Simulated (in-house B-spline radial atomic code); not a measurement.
Binding energies in Fr45+

NIST's tabulated ground configuration is [Kr] 4d6; each binding energy is the energy of the ion with one electron taken from that subshell, relaxed, less that of the parent. Computed with a B-spline radial code for spherical atoms: Dirac-Hartree-Fock, average of configuration, Fermi nucleus of rms radius 5.6951 fm. Energies include first-order Breit, QED and recoil terms.

```tsv
subshell	X-ray name	binding energy (eV)	-ε (eV)	relaxation (eV)
1s	K	103292	103967.3	68.3
2s	L1	20807.3	20919.1	29.2
2p1/2	L2	20068.6	20184.6	34.4
2p3/2	L3	17192.5	17271.2	29.6
3s	M1	6763.8	6790.4	8.3
3p1/2	M2	6437	6463.6	9.3
3p3/2	M3	5762	5779.9	7.7
4s	N1	3013.5	3020.5	1.4
4p1/2	N2	2862.9	2869.6	1.5
4p3/2	N3	2652	2656.2	1.2
4d	N4,5	2400.9	2403.8	1.3
```

Relaxation = -ε minus the binding energy without Breit, QED and recoil terms.

Emission lines follow as differences of binding energies, with λ = 12398.42 eV·Å / E:

| line | holes | energy (eV) | wavelength (Å) |
| --- | --- | --- | --- |
| K-L3 | 1s → 2p3/2 | 86099.0 | 0.144 |
| K-L2 | 1s → 2p1/2 | 83222.9 | 0.14898 |
| K-M3 | 1s → 3p3/2 | 97529.5 | 0.12712 |
| L1-M3 | 2s → 3p3/2 | 15045.3 | 0.82407 |
| L3-M1 | 2p3/2 → 3s | 10428.7 | 1.1889 |

Question: What screening constant σ does Moseley's law, E = (3/4)·13.6057 eV·(Z - σ)², need for K-L3?

Answer: σ = -4.86.

Moseley's non-relativistic formula needs a falling, then negative, screening constant for heavy elements, because relativity binds the 1s electron more strongly than the formula allows.

Question: What does it cost to remove both a 2p1/2 and a 3s electron?

Answer: 27007 eV, which is 175 eV more than the two single binding energies together.

Question: What does it cost to remove both a 3s and a 4p1/2 electron?

Answer: 9713.4 eV, which is 86.67 eV more than the two single binding energies together.

Question: What does it cost to remove two 1s electrons?

Answer: 208470 eV, which is 1888 eV more than the two single binding energies together.

Run times: 19 timed runs behind this took 0.43 to 0.68 s of wall time each (median 0.52 s), on one thread (processor not recorded).
